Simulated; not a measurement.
Input (BLYP/def2-TZVPD):

Input:
```yaml
crystal:
  periodic: [false, false, false]
  atoms:
    - {symbol: C, position_ang: [-2.42378440, 0.00527456, 0.16041090]}
    - {symbol: C, position_ang: [-1.07798555, 0.30311103, 0.19688414]}
    - {symbol: C, position_ang: [0.02692804, -0.53967825, 0.33311347]}
    - {symbol: Cl, position_ang: [1.62681265, 0.10845838, -0.28493447]}
    - {symbol: H, position_ang: [-3.16491006, 0.78839470, 0.26682218]}
    - {symbol: H, position_ang: [-2.78352010, -1.01914476, 0.18235962]}
    - {symbol: H, position_ang: [-0.82792627, 1.36565531, 0.17773636]}
    - {symbol: H, position_ang: [-0.03040735, -1.59094188, 0.07451663]}
basis:
  gaussian:
    orbitals: def2-TZVPD
hamiltonian:
  xc: {name: BLYP}
total_charge: -1
output: {forces: true}
```

Output:

```
WARN dft: RAYON_NUM_THREADS=4 ignored (pool sized by the plan → 4); use --threads N
Functional definition: BLYP
integrals: 0.09 GiB planned
1006 factors; their error is unknown
mean field: 0.80 GiB planned
mean field evaluation 1: about -15686.8812 eV, gradient 6.5e1 eV
mean field evaluation 2: about -15592.7842 eV, gradient 1.7e2 eV
mean field evaluation 4: about -15697.2390 eV, gradient 1.8e1 eV
mean field evaluation 8: about -15697.9919 eV, gradient 1.4e-1 eV
mean field evaluation 16: about -15697.9544 eV, gradient 6.2e-4 eV
mean field -15697.95439421 eV, -576.8891835314 hartree, gradient 1.8e-5 eV, S^2 0.000000; 0 other end points of the search recorded, 0 dependent functions left out
the calculation of the forces begins
reference -15697.95475925 eV, -576.8891969465 hartree; 20, 20 occupied and 173, 173 virtual orbitals, 1006 factors
Total energy: -15697.95475925 eV, -576.8891969465 hartree
Atom 0 at    -2.423784     0.005275     0.160411 Å, force    -0.316791    -0.073647    -0.058227 eV/Å
Atom 1 at    -1.077986     0.303111     0.196884 Å, force     0.188154     0.150891    -0.006265 eV/Å
Atom 2 at     0.026928    -0.539678     0.333113 Å, force     0.056472    -0.093493     0.197381 eV/Å
Atom 3 at     1.626813     0.108458    -0.284934 Å, force     0.333172     0.087213    -0.117880 eV/Å
Atom 4 at    -3.164910     0.788395     0.266822 Å, force    -0.179773     0.151478     0.024173 eV/Å
Atom 5 at    -2.783520    -1.019145     0.182360 Å, force    -0.111050    -0.215796     0.011977 eV/Å
Atom 6 at    -0.827926     1.365655     0.177736 Å, force     0.036581     0.230075     0.006591 eV/Å
Atom 7 at    -0.030407    -1.590942     0.074517 Å, force    -0.006763    -0.236720    -0.057752 eV/Å
Dipole moment:     0.328332     0.035308    -0.128597 e Å
```
